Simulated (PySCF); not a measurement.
ORD: `C1(=C)C[C@@H]1[C@H](C)C#N`, C7H9N

Geometry:
| atom | x (Å) | y (Å) | z (Å) |
| --- | --- | --- | --- |
| C1 | 2.328 | 1.000 | -0.188 |
| C2 | 1.518 | -0.001 | 0.035 |
| C3 | 1.238 | -1.436 | -0.056 |
| C4 | 0.211 | -0.470 | 0.509 |
| C5 | -1.039 | -0.137 | -0.294 |
| C6 | -1.604 | 1.234 | 0.093 |
| C7 | -2.032 | -1.163 | -0.064 |
| N8 | -2.809 | -1.977 | 0.139 |
| H9 | 2.060 | 2.015 | 0.061 |
| H10 | 3.304 | 0.853 | -0.621 |
| H11 | 1.054 | -1.866 | -1.031 |
| H12 | 1.734 | -2.115 | 0.624 |
| H13 | 0.037 | -0.500 | 1.580 |
| H14 | -0.791 | -0.140 | -1.363 |
| H15 | -0.857 | 2.001 | -0.095 |
| H16 | -2.495 | 1.460 | -0.488 |
| H17 | -1.866 | 1.253 | 1.149 |

Computed with TDDFT CAM-B3LYP/def2-SVPD circular dichroism and optical rotation, one conformer, gas phase (PySCF). Geometry: GFN2-xTB.

The molecule is flexible and this is one conformer; a measurement averages over conformers.

Stereocentres: C4 R, C5 S.

Problem. What is the specific rotation at 633, 589.3, 546, 436, 405, 365, 355 nm?

Solution. [α] in deg dm⁻¹ (g/mL)⁻¹:
```
λ (nm)  origin-invariant length gauge  modified velocity gauge  length gauge (centre of mass)  isotropic polarisability (au)
   633                         +118.2                   +111.9                         +118.6                           86.5
 589.3                         +138.7                   +131.4                         +139.3                           86.8
   546                         +165.2                   +156.4                         +165.8                           87.2
   436                         +284.1                   +268.9                         +285.2                           89.0
   405                         +343.7                   +325.2                         +344.9                           89.8
   365                         +456.6                   +431.9                         +458.1                           91.2
   355                         +494.4                   +467.8                         +496.1                           91.6
```

Problem. And for the mirror image at 589.3 nm?

Solution. -138.7 deg dm⁻¹ (g/mL)⁻¹ (origin-invariant length gauge): the same size and the opposite sign.

Problem. What is the molar rotation [Φ] = [α]·M/100 of the geometry above at 589.3 nm?

Solution. With M = 107.16 g/mol, +148.7 deg cm² dmol⁻¹ (origin-invariant length gauge).

The first excitation lies at 6.64 eV (187 nm) with R = +36.1 × 10⁻⁴⁰ esu² cm² (velocity form).

Cost: the PySCF run behind this (17 atoms in its input) took 1.9 min (wall time) on one thread of Intel Xeon Platinum 8488C, with a peak memory of 1.1 GiB. The host was shared, so the time is rough.
